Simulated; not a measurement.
`[NH2][Zn][AlH][F]` + `BN(C)C` → `C[N](C)[AlH][F]` + `[BH2][Zn][NH2]`  (redistribution)

Program: an electronic-structure code. Geometries: PBE0-D4/def2-TZVP. ΔE: electronic, gas phase. CCSD(T)/CBS is the MP2 limit (def2-TZVPP, def2-QZVPP) plus CCSD(T) − MP2 in def2-TZVPP, frozen cores. Functionals use def2-TZVPP. Scalar relativity is left out up to krypton. Each species was taken in one conformer, which may not be the lowest.

```tsv
level	ΔE (kJ/mol)
r2SCAN0	121.8
HF/def2-SVP	125.3
CCSD(T)/def2-SVP	129.5
SCS-MP2/def2-TZVPP	114.4
```

(1) What does CCSD(T)/CBS give? (An estimate is asked.)

Largest T1 diagnostic among the species: 0.016.

Results:

(1) The calculation gave: +120.0 kJ/mol. The listed levels differ from it by 1.8, 5.3, 9.5, -5.6 kJ/mol.

At CCSD(T), def2-SVP lies +9.5 kJ/mol from the extrapolated value and def2-TZVPP −1.2 kJ/mol. From r2SCAN to r2SCAN0 (25 % exact exchange), in def2-TZVPP and without D4, ΔE moves by +3.3 kJ/mol.

CCSD(T)/CBS has its own doubt, a few kJ/mol, so smaller differences from it don't rank the levels.

Wall times of runs on species here (7 to 12 atoms): PBE0-D4/def2-TZVPP single point (4 runs), 2.5 to 6 s each; CCSD(T)/def2-TZVPP single point (2 runs), 2.5 to 3.8 min each. They ran on 2 to 4 threads of Arm Neoverse V1 or Arm Neoverse V2 (where recorded). Some hosts were shared, so the times are rough. The program was a development build.
